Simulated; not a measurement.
The same path of CH₆FNSi (10 atoms, charge 0, multiplicity 1) was run twice with different band settings. The coordinate that changes most is the dihedral H8–N2–Si3–F4.

These are results of RKS BHLYP-D4/def2-SVP, not measurements.

Relaxed end points:

```xyz
10
Properties=species:S:1:pos:R:3
C -0.856 0.859 -0.709
N -0.506 -0.083 0.329
Si 1.034 -0.737 0.618
F 1.445 -1.922 -0.409
H -1.324 0.386 -1.581
H -1.539 1.630 -0.337
H 0.044 1.371 -1.062
H -1.300 -0.527 0.760
H 1.034 -1.341 1.963
H 2.051 0.314 0.431
```

```xyz
10
Properties=species:S:1:pos:R:3
C -0.979 0.602 -0.808
N -0.369 0.205 0.439
Si 1.036 -0.734 0.620
F 2.409 0.088 0.363
H -2.070 0.523 -0.762
H -0.727 1.627 -1.104
H -0.643 -0.060 -1.611
H -0.702 0.718 1.239
H 1.030 -1.811 -0.386
H 1.097 -1.209 2.013
```

Common settings: spring 5.0 eV/Å²; optimiser quadratic models (default); start path through a guess of the saddle point; force threshold 0.05 eV/Å; end points relaxed.

| run | movable images | climbing image | iteration limit |
| --- | --- | --- | --- |
| 1 | 5 | yes | 60 |
| 2 | 6 | no | 51 |

Problem. What does each run give, and how far can it be trusted?

Solution. Run 1: converged after 11 iterations, highest image 0.176 eV above the first end. A vibrational analysis at the climbing image gives one clearly imaginary mode, 151i cm⁻¹: a first-order saddle point.
Run 2: converged after 11 iterations, highest image 0.160 eV above the first end. No image climbed, so the highest image needn't sit at the top of the path.

Wall time of the runs: BHLYP-D4/def2-SVP relaxation (2 runs, 10 atoms), 43 to 55 s each; BHLYP-D4/def2-SVP vibrational analysis, 2.3 min; BHLYP-D4/def2-SVP path search (2 runs, 10 atoms), 3.6 to 4.1 min each. They ran on one thread of Intel Xeon Platinum 8488C (Sapphire Rapids). The times give a sense of scale, and aren't a controlled comparison. The hosts were shared with other jobs. The program was a development build.
